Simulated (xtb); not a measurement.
C$_{2}$H$_{6}$BF$_{3}$O, charge +1, doublet, at the geometry of the source list (a state made from the parent by changing its charge; the spin is typed, not shown lowest); GFN2-xTB (xtb 6.7.1).

xtb was given this input:
```
$ xtb mol.xyz --gfn 2 --chrg 1 --uhf 1 --etemp 5000 --json

# file mol.xyz
13

B     -0.84490000    -0.56930000     1.19510000
F     -0.12640000     0.22900000     2.01150000
F     -0.59430000    -1.87640000     1.32960000
F     -2.13210000    -0.22540000     1.07980000
C      1.11390000    -0.68050000    -0.54940000
O     -0.21590000    -0.20410000    -0.36920000
C     -0.34680000     1.18180000    -0.66980000
H      1.80810000    -0.16810000     0.12210000
H      1.10740000    -1.74470000    -0.32300000
H      1.40880000    -0.52090000    -1.58830000
H     -0.10490000     1.34040000    -1.72240000
H      0.31000000     1.78400000    -0.03640000
H     -1.38290000     1.45430000    -0.47960000
```

What does xtb print? Leave out banner, timings and long lists.


```
   ID    Z sym.   atoms
    1    5 B      1
    2    9 F      2-4
    3    6 C      5, 7
    4    8 O      6
    5    1 H      8-13

           -------------------------------------------------
          |                Calculation Setup                |
           -------------------------------------------------

           -------------------------------------------------
          |                 G F N 2 - x T B                 |
           -------------------------------------------------

          ...................................................
          :                      SETUP                      :
          :.................................................:
          :  # basis functions                  34          :
          :  # atomic orbitals                  34          :
          :  # shells                           20          :
          :  # electrons                        43          :
          :  max. iterations                   250          :
          :  Hamiltonian                  GFN2-xTB          :
          :  restarted?                      false          :
          :  GBSA solvation                  false          :
          :  PC potential                    false          :
          :  electronic temp.         5000.0000000     K    :
          :  accuracy                    1.0000000          :
          :  -> integral cutoff          0.2500000E+02      :
          :  -> integral neglect         0.1000000E-07      :
          :  -> SCF convergence          0.1000000E-05 Eh   :
          :  -> wf. convergence          0.1000000E-03 e    :
          :  Broyden damping             0.4000000          :
          :  net charge                          1          :
          :  unpaired electrons                  1          :
          ...................................................

 iter      E             dE          RMSdq      gap      omega  full diag
   1    -26.4712401 -0.264712E+02  0.607E+00   10.55       0.0  T
   2    -26.5686097 -0.973696E-01  0.395E+00    9.84       1.0  T
   3    -26.5646347  0.397499E-02  0.192E+00    9.65       1.0  T
   4    -26.5892653 -0.246306E-01  0.569E-01   10.05       1.0  T
   5    -26.5947521 -0.548684E-02  0.246E-01    9.98       1.0  T
   6    -26.5947175  0.346803E-04  0.104E-01   10.05       1.0  T
   7    -26.5948086 -0.910956E-04  0.813E-02    9.98       1.0  T
   8    -26.5949412 -0.132597E-03  0.162E-02   10.00       1.7  T
[...]
         :: total energy             -26.442890714957 Eh    ::
[...]
    11   1 H        0.924     0.171     1.257     1.753
    12   1 H        0.924     0.166     1.286     1.773
    13   1 H        0.925     0.175     1.233     1.736

 Mol. C6AA /au·bohr⁶  :       1105.393188
 Mol. C8AA /au·bohr⁸  :      23626.173720
 Mol. α(0) /au        :         46.950329

Wiberg/Mayer (AO) data.
largest (>0.10) Wiberg bond orders for each atom

 ---------------------------------------------------------------------------
     #   Z sym  total        # sym  WBO       # sym  WBO       # sym  WBO
 ---------------------------------------------------------------------------
     1   5 B    3.289 --     3 F    0.942     4 F    0.941     2 F    0.922
                             6 O    0.466
     2   9 F    1.007 --     1 B    0.922
     3   9 F    1.030 --     1 B    0.942
     4   9 F    1.028 --     1 B    0.941
     5   6 C    3.711 --     6 O    0.957     9 H    0.915    10 H    0.902
                             8 H    0.892
     6   8 O    2.461 --     5 C    0.957     7 C    0.957     1 B    0.466
     7   6 C    3.711 --     6 O    0.957    13 H    0.916    11 H    0.900
                            12 H    0.893
     8   1 H    0.909 --     5 C    0.892
     9   1 H    0.930 --     5 C    0.915
    10   1 H    0.920 --     5 C    0.902
    11   1 H    0.919 --     7 C    0.900
    12   1 H    0.910 --     7 C    0.893
    13   1 H    0.931 --     7 C    0.916
 ---------------------------------------------------------------------------

Topologies differ in total number of bonds
Writing topology from bond orders to xtbtopo.mol

molecular dipole:
                 x           y           z       tot (Debye)
 q only:        0.905       0.597      -1.295
   full:        0.952       0.623      -1.363       4.513
molecular quadrupole (traceless):
                xx          xy          yy          xz          yz          zz
 q only:        0.296      -3.981       1.884      -1.778      -1.850      -2.181
  q+dip:       -0.292      -2.842       0.789      -1.477      -1.359      -0.497
   full:       -0.218      -3.275       1.023      -1.807      -1.668      -0.805

           -------------------------------------------------
          | TOTAL ENERGY              -26.442890714957 Eh   |
          | GRADIENT NORM               0.028211274385 Eh/α |
          | HOMO-LUMO GAP              10.009637158734 eV   |
           -------------------------------------------------

normal termination of xtb
```
